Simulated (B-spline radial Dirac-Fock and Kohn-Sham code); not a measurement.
# Scattering functions of U¹³⁺

System: U¹³⁺ in the configuration [Xe] 4f14 5d10 6s1.

Input of the calculation (task.json; shells as n, l, electrons):

```json
{"items": [{
  "Z": 92,
  "q": 13,
  "cfg": [[1, 0, 2], [2, 0, 2], [2, 1, 6], [3, 0, 2], [3, 1, 6], [3, 2, 10], [4, 0, 2], [4, 1, 6], [4, 2, 10], [4, 3, 14], [5, 0, 2], [5, 1, 6], [5, 2, 10], [6, 0, 1]],
  "A": 238,
  "rrms": 5.8571,
  "do": ["scatter"],
  "s": [0.0, 0.05, 0.1, 0.15, 0.2, 0.25, 0.3, 0.35, 0.4, 0.45, 0.5, 0.6, 0.7, 0.8, 0.9, 1.0, 1.1, 1.2, 1.4, 1.6, 1.8, 2.0, 2.5, 3.0, 3.5, 4.0, 5.0, 6.0],
  "pz": [0, 0.1, 0.2, 0.3, 0.4, 0.5, 0.6, 0.8, 1.0, 1.2, 1.4, 1.6, 1.8, 2.0, 2.5, 3.0, 4.0, 5.0, 7.0, 10.0, 15.0, 20.0, 30.0, 40.0, 60.0, 100.0],
  "hv_scatter": [2000, 8047.8, 10000, 20000, 30000, 50000, 100000, 500000]
}]}
```

Command: `python xray_run.py task.json out`

These are calculated numbers from a radial atomic solver; the model is Dirac-Fock orbitals of the configuration average with a finite nucleus. f₀ is the Fourier transform of the spherical electron density, S the Waller-Hartree incoherent function, and s = sin θ/λ. The electron scattering factor follows from the Mott-Bethe formula f_e = 0.023934 Å⁻¹·(Z − f₀)/s².

```csv
s (Å⁻¹),f₀,S,f_e (Å)
0,79.000,0.000,–
0.05,78.640,0.335,127.899
0.1,77.585,1.287,34.502
0.15,75.898,2.711,17.128
0.2,73.679,4.430,10.962
0.25,71.048,6.288,8.023
0.3,68.135,8.178,6.347
0.35,65.062,10.052,5.263
0.4,61.940,11.895,4.497
0.45,58.858,13.707,3.917
0.5,55.885,15.491,3.457
0.6,50.428,18.962,2.764
0.7,45.726,22.280,2.260
0.8,41.740,25.421,1.880
0.9,38.345,28.352,1.585
1,35.397,31.029,1.355
1.1,32.776,33.432,1.171
1.2,30.397,35.579,1.024
1.4,26.201,39.281,0.803
1.6,22.687,42.487,0.648
1.8,19.862,45.389,0.533
2,17.692,48.065,0.445
2.5,14.341,53.912,0.297
3,12.302,58.500,0.212
3.5,10.499,61.891,0.159
4,8.822,64.421,0.124
5,6.375,68.027,0.082
6,5.133,70.533,0.058
```

f₀ starts at the number of electrons, 79, and has fallen to half at s ≈ 0.87 Å⁻¹. The sum of ⟨r²⟩ over the electrons is 19.62 bohr². For an ion f_e diverges as s goes to zero, because of the net charge.
